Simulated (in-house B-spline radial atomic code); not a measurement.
**Response and correlation of Og V (Og4+)**

Closed shell [Rn] 5f14 6d10 7s2 (7p1/2)2. Computed with an all-electron radial atomic-structure program (B-spline basis): Dirac-Hartree-Fock, relativistic RPA (time-dependent Dirac-Hartree-Fock) for the response and second-order many-body perturbation theory for correlation, no-pair Dirac-Coulomb Hamiltonian, finite nucleus.

The shells are closed in jj coupling only; the real ground state mixes other jj configurations.

The configuration is carried over from the isoelectronic series.

| multipole (bohr³, bohr⁵, bohr⁷) | uncoupled | coupled RPA |
| --- | --- | --- |
| dipole | 7.4891 | 6.2275 |
| quadrupole | 25.142 | ? |
| octupole | 108.88 | 134.04 |

Question: What is the coupled quadrupole polarisability?

Answer: 32.173 atomic units, +28 % against the uncoupled value.

Question: Which subshells carry the dipole polarisability?

Answer: 7p1/2 35.8 %, 6d5/2 27.3 %, 7s1/2 26.8 %.

Question: What does the dipole shielding factor come to?

Answer: The dipole shielding factor is 0.967, against the exact N/Z = 114/118 = 0.966 of the non-relativistic theorem.

Dipole polarisability at imaginary frequency:

| u (Eh) | α(iu) (bohr³) |
| --- | --- |
| 0 | 6.227 |
| 0.224 | 6.06 |
| 0.559 | 5.358 |
| 1.12 | 3.975 |
| 1.68 | 2.946 |
| 2.24 | 2.247 |
| 3.35 | 1.429 |
| 4.47 | 0.9895 |
| 5.59 | 0.7312 |
| 7.83 | 0.4528 |
| 11.2 | 0.264 |
| 16.8 | 0.1373 |
| 22.4 | 0.08415 |
| 33.5 | 0.04136 |
| 55.9 | 0.01627 |
| 112 | 0.004408 |

Question: What dispersion coefficients follow for two such ions (the dispersion part alone)?

Answer: C6 = (3/π)∫α(iu)²du = 47.46 hartree·bohr⁶ and C8 = 949.5 hartree·bohr⁸.

Lowest J = 1 odd-parity excitations:

```tsv
energy (eV)	oscillator strength	leading channel	weight
25.541	0.259	7p1/2 → s1/2	0.928
27.379	0.861	7p1/2 → d3/2	0.872
28.682	1.6	7s1/2 → p3/2	0.856
34.387	1.08	6d5/2 → p3/2	0.955
38.096	0.0463	7p1/2 → s1/2	0.988
38.998	0.21	7p1/2 → d3/2	0.973
41.637	0.171	6d3/2 → p3/2	0.959
44.55	0.00299	7s1/2 → p1/2	0.76
```

Second-order correlation energy by the highest angular momentum of the excited pair (hartree): s -0.07474, p -0.4633, d -1.003, f -2.101, g -3.112, h -1.062, i -0.49, k -0.2456.

Question: What is the second-order correlation energy at the partial-wave limit?

Answer: The listed waves sum to -8.5519 hartree; extrapolating the increments as (l + 1/2)⁻⁴ gives -9.0539 hartree, -2.16 eV per electron.

Time and hardware: the calculation behind this took 51 s of wall time on one thread (processor not recorded).
